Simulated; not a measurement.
Input file:

```yaml
crystal:
  lattice:
    - [7.67918, 0.0, 0.0]
    - [3.83959, 6.650365, 0.0]
    - [0.0, 0.0, 19.578765]
  atoms:
    - { symbol: H, position: [0.1666667, 0.1666667, 0.0510757] }
    - { symbol: H, position: [0.6666667, 0.1666667, 0.0510757] }
    - { symbol: H, position: [0.1666667, 0.6666667, 0.0510757] }
    - { symbol: H, position: [0.6666667, 0.6666667, 0.0510757] }
    - { symbol: Si, position: [0.1666667, 0.1666667, 0.1276894] }
    - { symbol: Si, position: [0.6666667, 0.1666667, 0.1276894] }
    - { symbol: Si, position: [0.1666667, 0.6666667, 0.1276894] }
    - { symbol: Si, position: [0.6666667, 0.6666667, 0.1276894] }
    - { symbol: Si, position: [-0.1666667, 0.3333333, 0.1677201] }
    - { symbol: Si, position: [0.3333333, 0.3333333, 0.1677201] }
    - { symbol: Si, position: [-0.1666667, 0.8333333, 0.1677201] }
    - { symbol: Si, position: [0.3333333, 0.8333333, 0.1677201] }
    - { symbol: Si, position: [-0.1666667, 0.3333333, 0.2878124] }
    - { symbol: Si, position: [0.3333333, 0.3333333, 0.2878124] }
    - { symbol: Si, position: [-0.1666667, 0.8333333, 0.2878124] }
    - { symbol: Si, position: [0.3333333, 0.8333333, 0.2878124] }
    - { symbol: Si, position: [0.0, 0.0, 0.3278432] }
    - { symbol: Si, position: [0.5, 0.0, 0.3278432] }
    - { symbol: Si, position: [0.0, 0.5, 0.3278432] }
    - { symbol: Si, position: [0.5, 0.5, 0.3278432] }
    - { symbol: Cl, position: [0.5, 0.0, 0.4381668] }
    - { symbol: Cl, position: [0.0, 0.5, 0.4381668] }
    - { symbol: Cl, position: [0.5, 0.5, 0.4381668] }
    - { symbol: Si, position: [0.7423897, 0.7420162, 0.4912856], spin: 1.0 }
    - { symbol: H, position: [0.8269266, 0.5605138, 0.5375602] }
    - { symbol: H, position: [0.6578528, 0.9235186, 0.5375602] }
magnetization:
  spin_polarized: true
basis:
  ecutwfc: 420.0
kpoints:
  mp_grid: { grid: [2, 2, 1] }
hamiltonian:
  xc: pbe
  pseudopotentials: { kind: paw, paw: { folder: soft_1 } }
scf:
  occupations: { method: gaussian, width: 0.05 }
  lower_state_search: "off"
relax:
  f_tol: 0.03
  max_steps: 60
  adjacent_minimum: "off"
  constraints: [{ sites: [0, 1, 2, 3, 4, 5, 6, 7] }]
output:
  write_density: true
  write_potential: true
  elf: true
  volumetric_format: npy
```

Launched with:

```bash
$ dft run input.yaml --threads 2 --pin off --max-ram 5120MiB --backend cpu --events-out ev --progress --plain --runs-dir out
```

Hardware: 2 threads of Arm Neoverse V1 (shared host).

Problem. Roughly how long does this run take, and how much memory?

Solution. 7.3 min, with a peak of 1.6 GiB, for 16 ionic steps.
